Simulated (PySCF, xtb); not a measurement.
Constitutional and geometric isomers with formula CH4B2O. All species are isolated molecules in the gas phase. One relaxed conformer stands for each flexible species; it need not be the lowest. Strings in code marks are SMILES.

Quantity: electronic energy of isomers of CH4B2O relative to `BCB=O`, in kcal/mol.

Level 1: PBE/6-31G* // B3LYP-D3(BJ)/def2-TZVP (PySCF)
Level 2: SVWN5/6-31G* // B3LYP-D3(BJ)/def2-TZVP (PySCF)
Level 3: frozen-core MP2/6-31G* // B3LYP-D3(BJ)/def2-TZVP (PySCF)
Level 4: GFN2-xTB (xtb)

```csv
species,level 2,level 3,level 4
`BB1CO1`,49.3,60.7,45.8
`[H]/B=C/OB`,66.8,77.9,48.4
`B=BCO`,144.6,145.0,120.1
`CBB=O`,3.17,4.42,9.15
`C=BBO`,42.3,53.6,54.7
`OC1BB1`,79.2,100.1,92.3
`B=BOC`,93.2,107.9,81.2
`BBC=O`,77.6,84.7,73.6
```

**Question.** What does level 1 give for each, and how far do the other levels lie from it on average?

**Answer.** 
- `BB1CO1`: 50.2
- `[H]/B=C/OB`: 69.1
- `B=BCO`: 129.8
- `CBB=O`: 2.36
- `C=BBO`: 43.4
- `OC1BB1`: 84.5
- `B=BOC`: 94.7
- `BBC=O`: 73.3
Mean absolute difference from level 1, which has limits of its own, over these rows (drawn at random from the members that have all these levels): level 2 3.87 kcal/mol, level 3 10.9 kcal/mol, level 4 9.30 kcal/mol.
